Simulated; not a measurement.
Species: Fr16.6+. Configuration: [Xe] 4f14 5d(3/2: 2.4, 5/2: 0) (fractional occupations, a model configuration). All-electron calculation, Dirac Kohn-Sham, PBE, spin-unpolarised, spherical densities, finite nucleus; Fermi nuclear charge, rms radius 5.6951 fm. Program: a radial shooting solver on a logarithmic mesh with Libxc functionals.

Radial electron density D(r) = 4 pi r^2 rho(r):

| r (bohr) | D(r) (e/bohr) |
|---|---|
| 0.001703 | 34.58 |
| 0.002236 | 48.01 |
| 0.002911 | 64.21 |
| 0.003821 | 83.46 |
| 0.005016 | 103.4 |
| 0.006531 | 120.0 |
| 0.008573 | 130.0 |
| 0.01125 | 129.8 |
| 0.01477 | 121.7 |
| 0.01923 | 115.6 |
| 0.02525 | 123.6 |
| 0.03314 | 147.2 |
| 0.04315 | 165.2 |
| 0.05664 | 155.7 |
| 0.07434 | 133.8 |
| 0.09758 | 141.0 |
| 0.1271 | 158.7 |
| 0.1668 | 130.5 |
| 0.2189 | 94.51 |
| 0.285 | 105.4 |
| 0.3741 | 99.93 |
| 0.4911 | 56.95 |
| 0.6446 | 31.42 |
| 0.8394 | 19.93 |
| 1.102 | 7.191 |
| 1.446 | 1.055 |
| 1.883 | 0.05692 |
| 2.472 | 0.0007098 |

D(r) has 4 maxima, at r = 0.00974, 0.0456, 0.127, 0.319 bohr, and minima at 0.0195, 0.0805, 0.230 bohr, inside which lie 2.05, 10.93, 30.26 electrons.

Cost: the calculation behind this took 0.19 s of wall time on one thread (processor not recorded).
